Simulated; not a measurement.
Coulomb parameter of the 5f shell of the uranium ion U3+ in the model configuration [Rn] 5f2 7s1, as a second difference U = [E(n + 0.5) + E(n - 0.5) - 2 E(n)] / (0.5)^2 with all orbitals relaxed. "Bare": the charge of the atom changes with n. "Screened": the 7s shell takes up the change at fixed total charge, which measures U(5f,5f) + U(7s,7s) - 2 U(5f,7s). Calculated with a radial shooting solver on a logarithmic mesh with Libxc functionals: scalar-relativistic Kohn-Sham, PBE, spin-unpolarised, spherical densities, finite nucleus; Fermi nuclear charge, rms radius 5.8571 fm.

\begin{tabular}{lrr}
case & configuration & E - E(n) (eV) \\ \hline
start & [Rn] 5f2 7s1 & 0.000 \\
bare +0.5 & [Rn] 5f2.5 7s1 & -13.852 \\
bare -0.5 & [Rn] 5f1.5 7s1 & 17.355 \\
screened +0.5 & [Rn] 5f2.5 7s0.5 & -3.281 \\
screened -0.5 & [Rn] 5f1.5 7s1.5 & 4.232 \\
\end{tabular}

U(bare) = 14.012 eV, U(screened by 7s) = 3.804 eV, against the Slater integral F0(5f,5f) = 18.445 eV with frozen orbitals.

Time and hardware: 5 timed runs behind this took 0.24 to 0.25 s of wall time each (median 0.24 s), on one thread (processor not recorded).
